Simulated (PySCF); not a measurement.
## Ionisation energy of Sg⁷⁹⁺ by level of theory

Sg⁷⁹⁺ [Ar] 3d9 [3d3/2^4 3d5/2^5, M_J = 5/2] → Sg⁸⁰⁺ [Ar] 3d8 [3d3/2^4 3d5/2^4, M_J = 4], as a difference of total energies. All numbers are calculated (PySCF 2.14, the two-component X2C-1e Hamiltonian, in an even-tempered Gaussian basis (15 s from 32 bohr⁻², ratio 2.8; 13 p from 42 bohr⁻², ratio 2.8; 8 d from 42 bohr⁻², ratio 2.8; 3 f from 150 bohr⁻², ratio 3)). Correlated levels: [Ne] frozen; the 60 highest virtual spinors dropped. "Screened" scales the spin-orbit matrix elements by Boettger's factors to mimic the two-electron term; Breit and QED terms are absent.

| method | ionisation energy (eV) |
| --- | --- |
| GHF (spin-free) | 11025.9 |
| GMP2 (spin-free) | 11027.4 |
| GHF (screened spin-orbit) | 10877.5 |
| GMP2 (screened spin-orbit) | 10878.9 |

Breit and QED terms and the two-electron picture change are absent.

The spin-free rows relax to the high-spin LS determinant and lack the spin-orbit shift.

The labels give the starting determinants; with spin-orbit coupling the two ends relaxed to ⟨J²⟩ = 8.75, ⟨L²⟩ = 6.35, ⟨S²⟩ = 1.10 and ⟨J²⟩ = 20.00, ⟨L²⟩ = 13.76, ⟨S²⟩ = 1.99.

For comparison: 10870 ± 140 eV (theoretical estimate listed by NIST; NIST Atomic Spectra Database, ionization energies).
